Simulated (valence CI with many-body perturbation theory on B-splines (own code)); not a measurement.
## Questions on Bk XLVII

Method: valence CI with perturbative core correlation (CI+MBPT): five valence electrons over a frozen Dirac-Fock core [Kr] 4d10, a basis of 7 s, 7 p, 7 d, 7 f, 4 g, 2 h functions for each j, with the one-electron correlation potential Σ1, the two-electron term Σ2, the three-electron term Σ3, Breit, model QED; selected CI, second order for the rest, scaled by the run's own slope (own B-spline code, finite nucleus).

The last digits are not significant, and no measured levels were compared; by estimate large intervals hold to a few tenths of a per cent, small ones and those within an open d or f shell to about a per cent. Among the levels kept, up to 920 cm⁻¹ of a level comes from second order outside the variational space, and about a tenth of that is noise between levels of different J, which matters for small intervals. Only levels of the ground parity were solved; by the run's estimate the other parity begins above the list, which can be wrong where configurations are misplaced.

Levels are named by their leading jj configuration (3d3/2^4 stands for four electrons in 3d with j = 3/2), which in mixed levels can hold well under half, so a name can repeat and another be missing.

Rates and lifetimes use the calculated energies. Strong lines usually hold to 10 to 20 %, long lifetimes can be off by a factor of two.

(1) What is the ground level?

(2) What is the ionisation energy?

(3) How well does LS coupling describe the low levels?

(4) Name the longest-lived excited levels whose lifetime is computed, and their main decay.

## Answers

(1) (4f5/2^5) J=5/2, composition 36 % 4f⁵ ⁴G° + 20 % 4f⁵ ²F° + 19 % 4f⁵ ⁶H°, g = 0.730.

(2) 2357.2 eV; NIST lists 2320 ± 120 eV (theoretical).

(3) Among the lowest 20 levels the leading LS term, summed over configurations, holds 31 % on average. For single configurations the figures are 31 % in LS and 89 % in jj coupling. Terms mix most in the J = 9/2 level at 26.33 eV, where the leading one holds 17 %.

(4) (4f5/2^3 4f7/2^2) J=21/2 at 40.95 eV lives 6.30 s, mostly by M1 to (4f5/2^3 4f7/2^2) J=19/2. The lifetime of (4f5/2^4 4f7/2) J=15/2 is too uncertain to give, and may be longer.

Time and hardware: the run behind this took 5 min (wall time) on one thread of Intel Xeon at 2.3 GHz. The host was shared, so the time is rough.
